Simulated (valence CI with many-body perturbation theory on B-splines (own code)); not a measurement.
# Which ion has this spectrum?

A relativistic CI+MBPT calculation for an atom or ion with 15 electrons gives these levels (Ry):

```tsv
J	Parity	E	g
3/2	odd	0.00	1.30
3/2	even	30.52	0.76
5/2	even	79.23	1.17
3/2	odd	267.80	1.43
5/2	odd	268.97	1.16
1/2	odd	271.16	0.61
5/2	even	292.98	1.41
3/2	even	296.06	1.11
1/2	even	296.91	1.73
5/2	even	297.43	0.94
1/2	even	298.16	0.37
3/2	even	298.20	0.89
7/2	even	298.77	0.97
5/2	even	303.61	1.11
```

The energies are calculated, and their last digits are not significant.

Q: Which is it?
A. Mc100+
B. Nh98+
C. Lv101+
D. Og103+

A: C. Lv101+, ground level (3s^2 3p1/2^2 3p3/2) J=3/2.

The run behind this needed 2.7 min (wall time) on one thread of Arm Neoverse V2. The host was shared with other jobs, which can slow a run.
